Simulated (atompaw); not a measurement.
# Plane-wave convergence, PAW (atompaw) potential for N (Z = 7)

| Quantity | Value |
| --- | --- |
| Element | N (Z = 7) |
| Generator | atompaw 4.2.0.5 |
| Type | PAW |
| Functional | PBEsol |
| Relativity | scalar-relativistic |
| Frozen core | [He] |
| Valence charge | 5 |
| Reference configuration | 2s2 2p3 |
| Partial waves | 2s (bound): rc 1.70 bohr; 2s channel at 2.45 Ry: rc 0.85 bohr; 2p (bound): rc 1.70 bohr; 2p channel at 0.35 Ry: rc 1.70 bohr |
| Local potential | vpsmatchnc scheme with l = 2 at 0 Ry, radius 1.50 bohr |
| Core correction | smooth core density matched at 1.20 bohr |
| Augmentation charge | besselshape compensation charge, radius 1.55 bohr; PAW radius 1.70 bohr; waves and projectors: custom rrkj gramschmidtortho |

The pseudo-atom Hamiltonian at the reference potential is diagonalised in spherical Bessel functions j_l(qr) that vanish at 20 bohr, with q² up to the cutoff. All-electron valence levels (Ry): 2s -1.3565, 2p -0.5172.

How do the lowest levels (Ry) of each channel move with the cutoff, and are there ghosts?

| cutoff (Ry) | s #1 | s #2 | p #1 | p #2 | d #1 | f #1 | Σ f·Δε (mRy) |
| --- | --- | --- | --- | --- | --- | --- | --- |
| 8 | -1.2791 | -0.0086 | -0.2702 | 0.0416 | 0.0768 | 0.1191 | 895.8 |
| 10 | -1.3290 | -0.0089 | -0.3543 | 0.0397 | 0.0768 | 0.1191 | 543.7 |
| 12 | -1.3482 | -0.0089 | -0.4224 | 0.0385 | 0.0768 | 0.1191 | 300.9 |
| 15 | -1.3544 | -0.0089 | -0.4847 | 0.0375 | 0.0768 | 0.1191 | 101.6 |
| 18 | -1.3563 | -0.0090 | -0.5041 | 0.0372 | 0.0768 | 0.1191 | 39.6 |
| 21 | -1.3564 | -0.0091 | -0.5128 | 0.0370 | 0.0768 | 0.1191 | 13.2 |
| 25 | -1.3564 | -0.0092 | -0.5166 | 0.0370 | 0.0768 | 0.1191 | 1.9 |
| 30 | -1.3564 | -0.0093 | -0.5170 | 0.0370 | 0.0768 | 0.1191 | 0.8 |
| 35 | -1.3565 | -0.0094 | -0.5170 | 0.0369 | 0.0768 | 0.1191 | 0.6 |
| 40 | -1.3565 | -0.0094 | -0.5170 | 0.0369 | 0.0768 | 0.1191 | 0.4 |
| 400 | -1.3565 | -0.0094 | -0.5172 | 0.0369 | 0.0768 | 0.1191 | 0.0 |

Result: no extra level below or beside the all-electron valence levels (s, p, d, f tested); 10 mRy is reached at 25 Ry and 1 mRy at 30 Ry.

Timing: the atompaw run behind this took 1.1 s of wall time on one thread (processor not recorded).
